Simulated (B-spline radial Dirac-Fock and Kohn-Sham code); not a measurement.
## Form factor and incoherent scattering function of Rh⁶⁺

System: the Rh⁶⁺ ion in the configuration 1s2 2s2 2p6 3s2 3p6 3d10 4s2 4p6 4d3, inside a Watson sphere of charge -6 and radius 1.6 Å (a model of the Madelung potential; inside it an electron's potential energy is raised by 54.0 eV).

Model: relativistic Hartree-Fock (Dirac-Fock) wave functions, averaged over the configuration. Program: an atomic code on a B-spline grid. f₀ is the Fourier transform of the spherical electron density, S the Waller-Hartree incoherent function, and s = sin θ/λ.

| s (Å⁻¹) | f₀ | S |
| --- | --- | --- |
| 0 | 39.000 | 0.000 |
| 0.05 | 38.681 | 0.321 |
| 0.1 | 37.758 | 1.218 |
| 0.15 | 36.333 | 2.526 |
| 0.2 | 34.545 | 4.049 |
| 0.25 | 32.552 | 5.627 |
| 0.3 | 30.497 | 7.167 |
| 0.35 | 28.495 | 8.631 |
| 0.4 | 26.626 | 10.014 |
| 0.45 | 24.932 | 11.322 |
| 0.5 | 23.427 | 12.558 |
| 0.6 | 20.931 | 14.804 |
| 0.7 | 18.955 | 16.731 |
| 0.8 | 17.291 | 18.369 |
| 0.9 | 15.793 | 19.790 |
| 1 | 14.393 | 21.065 |
| 1.1 | 13.073 | 22.237 |
| 1.2 | 11.847 | 23.326 |
| 1.4 | 9.742 | 25.281 |
| 1.6 | 8.153 | 26.959 |
| 1.8 | 7.033 | 28.388 |
| 2 | 6.267 | 29.599 |
| 2.5 | 5.147 | 31.904 |
| 3 | 4.363 | 33.524 |
| 3.5 | 3.627 | 34.709 |
| 4 | 2.967 | 35.577 |
| 5 | 2.022 | 36.675 |
| 6 | 1.521 | 37.297 |

f₀ starts at the number of electrons, 39, and has fallen to half at s ≈ 0.67 Å⁻¹. The sum of ⟨r²⟩ over the electrons is 17.50 bohr².

Values without a named source are computed, but for edge energies of neutral atoms, which are taken from tables.
